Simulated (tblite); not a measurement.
Compound: C3H11ClOSi2.
Numbering: `[CH3:1][SiH2:2][O:3][Si@@H:4]([CH3:5])[CH2:6][Cl:7]` (hydrogens: H8, H9, H10 on C1; H11, H12 on Si2; H13 on Si4; H14, H15, H16 on C5; H17, H18 on C6)

Structure optimised with GFN2-xTB, isolated species.

List the bond lengths, angles and torsions at this level.

```
                  bond  length (pm)   order
                C1–Si2        189.6  single
                Si2–O3        163.7  single
                O3–Si4        161.3  single
                Si4–C5        189.4  single
                Si4–C6        191.7  single
                C6–Cl7        178.3  single
  C1–H8, C1–H9, C1–H10        108.7  single
               Si2–H11        146.4  single
               Si2–H12        146.2  single
               Si4–H13        146.3  single
C5–H14, C5–H15, C5–H16        108.5  single
                C6–H17        108.7  single
                C6–H18        108.8  single
```

Bonds in one row agree within 1 pm and their mean is given. Orders are formal, as drawn. A selection of angles:
```
      angle  degrees
  Si2–C1–H8    111.3
   H8–C1–H9    107.6
  C1–Si2–O3    109.3
 C1–Si2–H11    112.5
 C1–Si2–H12    111.7
 O3–Si2–H11    102.3
 O3–Si2–H12    107.3
H11–Si2–H12    113.2
 Si2–O3–Si4    156.0
  O3–Si4–C5    108.5
  O3–Si4–C6    109.1
 O3–Si4–H13    107.3
  C5–Si4–C6    108.7
 C5–Si4–H13    114.3
 C6–Si4–H13    108.9
 Si4–C5–H14    110.4
 Si4–C5–H15    111.9
 H14–C5–H15    107.5
 Si4–C6–Cl7    109.8
 Si4–C6–H17    112.9
 Si4–C6–H18    112.8
 Cl7–C6–H17    106.3
 Cl7–C6–H18    106.2
 H17–C6–H18    108.3
```

Torsions: C1–Si2–O3–Si4 57° (synclinal); Si2–O3–Si4–C5 -142° (anticlinal); O3–Si4–C6–Cl7 58° (synclinal).

The O–Si distances run from 1.613 Å (O3–Si4, drawn single) to 1.637 Å (Si2–O3, drawn single), a spread of 0.024 Å. Of the pairs four or more bonds apart, Si2···Cl7 is among the closest relative to their van der Waals radii: 3.90 Å, 101 % of the sum of Bondi's values. Si4 (oxygen-bound silicon) is distorted tetrahedral (angles from 107.3° to 114.3°). The C–Si distances run from 1.894 Å (Si4–C5, drawn single) to 1.917 Å (Si4–C6, drawn single), a spread of 0.023 Å. Si2 (oxygen-bound silicon) is distorted tetrahedral (angles from 102.3° to 113.2°).

Point group: C1 (no symmetry element, even within 0.4 Å). Its GFN2-xTB frequencies are all real (lowest 23 cm⁻¹). The numbers are those of one conformer. 3 starts were optimised and ended at 0.00, 0.23 and 0.32 kcal/mol (GFN2-xTB); the lowest of these is shown.

Hardware: one thread, Intel Xeon at 2.50 GHz (x86_64), on a shared host. Cost: 3.9 s of wall time. These figures are those of the optimisation.

All values are computed, not measured.
